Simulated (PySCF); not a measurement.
# NMR problem set

- structure optimised with GFN2-xTB
- J: B3LYP/pcJ-1 (spin–dipole term left out of most H,H and C,H couplings)
- shieldings: GIAO PBE0/pcSseg-1
- code: PySCF
- equivalent nuclei averaged, single conformer, relativity neglected, in vacuum

References, each an isolated molecule treated in the same way: ¹H (σref 31.72), ¹³C (σref 186.93) vs TMS. Multiplet labels drop J under 1 Hz and among equivalent protons, and merge close values. Unscaled 3J(H,H) run several per cent high. Where no couplings were computed, multiplicities follow the n + 1 count of equivalent neighbours, and m marks all less simple cases (inequivalent or close neighbours, rings, F or P nearby). Shifts are as computed. Against solution values, carbons near 30 ppm lie about +3 ppm off and those near 130 ppm about +5 ppm. Of 1211 compounds with measured shifts, 218 miss one by over three times the rms of a fit or turn the order of signals round; such compounds aren't used in these exercises.

Question: C4H8. ¹H NMR (400 MHz, computed): δ 1.09 (d, J = 6.3 Hz, 3H), 0.67 (tqt, J = 9.0, 6.3, 5.3 Hz, 1H), 0.43 (m, 2H), -0.07 (m, 2H). ¹³C{¹H} NMR (computed): δ 21.8, 8.2, 7.2. What is it?

Answer: `InChI=1S/C4H8/c1-4-2-3-4/h4H,2-3H2,1H3`. The formula gives 1 degree of unsaturation (1 ring in the answer). 3 carbon signals for 4 carbons: some carbons are equivalent by symmetry or fast rotation. Carbon types of the structure: 1 × CH, 2 × CH2, 1 × CH3, which accounts for all hydrogens. δC 21.8: methyl carbon; saturated and bonded to C and H only. δC 8.2, 7.2: three-membered-ring carbon; carbons of three-membered rings are unusually shielded. δH 1.09: hydrogen on a methyl carbon; far from electronegative atoms and π systems. δH 0.67, 0.43, -0.07: hydrogen on a three-membered-ring carbon; cyclopropane-type protons are shielded by the ring. The protons at 1.09 and 0.67 share a coupling of 6.3 Hz (vicinal).

Question: C5H11NSi3. ¹H NMR (500 MHz, computed): δ 6.26 (m, 1H), 5.46 (m, 1H), 5.43 (m, 1H), 4.79 (m, 2H), 4.76 (m, 2H), 2.23 (d, 2H), 0.74 (m, 1H), 0.58 (m, 1H). ¹³C{¹H} NMR (computed): δ 141.2, 124.1, 123.3, 28.5, -10.1. Identify the compound.

Answer: `N#C[Si]1(CC=C)[SiH2]C[SiH2]1`. Rings plus π bonds: 4 (1 ring in the answer). 5 carbon signals for 5 carbons: no two carbons are equivalent. Carbon types of the structure: 1 × C, 1 × CH, 3 × CH2, leaving 4 H on heteroatoms. δC 141.2: alkene CH; as expected for a trigonal carbon in a double bond. δC 124.1: nitrile carbon; this is the usual window of a C≡N carbon, which has no attached hydrogen. δC 123.3: terminal =CH2 carbon; the olefinic region. δH 6.26: hydrogen on an alkene CH; a vinylic proton, deshielded by the sp2 carbon and the C=C anisotropy.

The data come from this structure; uniqueness wasn't tested.

Wall times: B3LYP/pcJ-1 indirect spin-spin coupling (12 atoms), 14 s; PBE0/pcSseg-1 NMR shielding (2 runs, 12 to 20 atoms), 6.1 to 60 s each. They ran on one thread of Arm Neoverse V2 (where recorded). The times give a sense of scale, and aren't a controlled comparison. Some hosts were shared, so the times are rough.
